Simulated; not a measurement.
Values are calculated unless marked as measured or tabulated.
Sm2+, 60 electrons, occupied as [Xe] 4f5 5d1 (not the ground configuration). Code: a radial shooting solver on a logarithmic mesh with Libxc functionals. Model: scalar-relativistic Kohn-Sham, exchange-only LDA, spin-polarised, spherical densities, finite nucleus; open shells are filled with parallel spins first (spin-orbit coupling, left out, can overturn this in heavy ions); Fermi nuclear charge, rms radius 5.0819 fm.

Local quantities along the radius. ELF = 1/(1 + alpha^2) is the electron localisation function; alpha = (tau - tau_W)/tau_unif compares the Pauli kinetic energy density with that of the uniform gas (summed over spins); 4 pi r^2 rho is in e/bohr; s = |grad rho|/(2 (3 pi^2)^(1/3) rho^(4/3)) is the reduced gradient. tau is taken from the large components.

r (bohr)	ELF	alpha	4 pi r^2 rho	s
0.001952	0.999	0.02659	10.58	0.6289
0.002625	0.999	0.02961	16.50	0.5813
0.003529	0.999	0.03471	25.00	0.5535
0.004707	0.998	0.04310	36.08	0.5437
0.006328	0.997	0.05834	50.03	0.5510
0.008508	0.992	0.08752	64.85	0.5769
0.01144	0.978	0.1491	77.03	0.6226
0.01526	0.924	0.2868	82.28	0.6815
0.02051	0.721	0.6226	79.25	0.7238
0.02758	0.403	1.217	73.20	0.6445
0.03678	0.341	1.392	75.93	0.4093
0.04945	0.566	0.8761	93.06	0.2807
0.06649	0.742	0.5903	108.5	0.3566
0.08939	0.629	0.7674	99.96	0.4836
0.1192	0.351	1.360	82.39	0.4147
0.1603	0.499	1.002	88.38	0.2173
0.2155	0.745	0.5855	93.09	0.3539
0.2898	0.522	0.9571	59.75	0.6159
0.3865	0.232	1.821	37.96	0.3245
0.5196	0.680	0.6856	44.85	0.2284
0.6986	0.668	0.7051	34.84	0.5110
0.9392	0.333	1.415	17.07	0.6432
1.253	0.450	1.105	10.83	0.4884
1.684	0.674	0.6947	6.878	0.7090
2.264	0.456	1.091	2.655	1.270
3.02	0.108	2.874	0.6472	2.261
4.06	0.017	7.495	0.1116	4.090
5.459	0.002	21.94	0.01331	9.287
7.34	0.000	123.2	0.0006839	30.73

On this mesh the ELF has minima near r = 0.032, 0.12, 0.39, 1.1 bohr, which separate the shells, and maxima near 0.066 (0.74), 0.22 (0.74), 0.60 (0.74), 1.7 (0.67).

Time and hardware: the calculation behind this took 0.23 s on one thread (processor not recorded).
